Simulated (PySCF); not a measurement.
Point groups of optimised structures. Computed with PySCF 2.14.0, PBE0-D3(BJ)/def2-SVP geometry optimisation, gas phase, def2 core potentials past Kr. The symmetry is that of the one conformer found, every atom within 0.08 Å of its image; none is proved a minimum here.

(1) iodomethane (`CI`): symmetry, top, dipole?

(2) Point group, rotor type and polarity of `[CH2:1]=[CH:2][C@@H:3]1[CH2:4][CH2:5][CH2:6][Ge@H:7]1[CH3:8]` with C1–C2–C3–C4 -132°, C2–C3–C4–C5 -163°, C3–C4–C5–C6 53°, C4–C5–C6–Ge7 -37°, C5–C6–Ge7–C8 -104°?

(3) What symmetry has phosphanylidenephosphane (`[H]/P=P\[H]`)?

(4) Point group, rotor type and polarity of `[OH3+]`?

(5) Point group, rotor type and polarity of `[CH2:1]1[CH2:2][CH2:3][C@H:4]2[CH2:5][CH2:6][CH2:7][CH2:8][C@@H:9]2[CH2:10]1` with C10–C1–C2–C3 -55°, C1–C2–C3–C4 55°, C2–C3–C4–C5 180°, C3–C4–C5–C6 180°?

(6) What symmetry has `[O:1]=[N+:2]([O-:3])[F:4]`?

(7) Point group, rotor type and polarity of `[CH2:1]=[CH:2][C:3](=[CH2:4])[S:5](=[O:6])(=[O:7])[OH:8]` with C1–C2–C3–C4 178°, C2–C3–S5–O6 -176°, C3–S5–O8–H -89°?

(8) GaH2(CCH), `[C]([GaH2])#C`: symmetry, top, dipole?

Answers

(1) C3v; prolate symmetric top; symmetry number 3; 6 operations, which sort the 5 atoms into 3 sets; dipole 1.62 D, along the axis; A, B, C = 154023, 7492, 7492 MHz.

(2) C1; asymmetric top; symmetry number 1; this conformer is chiral (no improper operation); dipole 1.01 D.

(3) C2v; near-prolate asymmetric top; symmetry number 2; 4 operations, which sort the 4 atoms into 2 sets; dipole 1.48 D, along b, the twofold axis; A, B, C = 129533, 7508, 7096 MHz.

(4) C3v; oblate symmetric top; symmetry number 3; 6 operations, which sort the 4 atoms into 2 sets; dipole about the centre of mass 1.69 D, along the axis.

(5) C2h; asymmetric top; symmetry number 2; 4 operations, which sort the 28 atoms into 8 sets; dipole forbidden by symmetry (computed 0.00 D); heavy atoms equivalent by symmetry: C1/C2/C6/C7, C3/C5/C8/C10, C4/C9.

(6) C2v; asymmetric top; symmetry number 2; 4 operations, which sort the 4 atoms into 3 sets; dipole 0.14 D, along a, the twofold axis; A, B, C = 13481, 11833, 6301 MHz; heavy atoms equivalent by symmetry: O1/O3.

(7) C1; asymmetric top; symmetry number 1; this conformer is chiral (no improper operation); dipole 4.18 D; A, B, C = 2536, 1749, 1315 MHz.

(8) C2v; near-prolate asymmetric top; symmetry number 2; 4 operations, which sort the 6 atoms into 5 sets; dipole 0.29 D, along a, the twofold axis; A, B, C = 132103, 3626, 3529 MHz.

Time and hardware: 8 timed runs behind this (PBE0-D3(BJ)/def2-SVP geometry optimisation; inputs of 4 to 28 atoms) took 0.84 s to 3.6 min of wall time each (median 6.9 s), on one thread of various Arm Neoverse processors (where recorded). Some hosts were shared, so the times are rough.
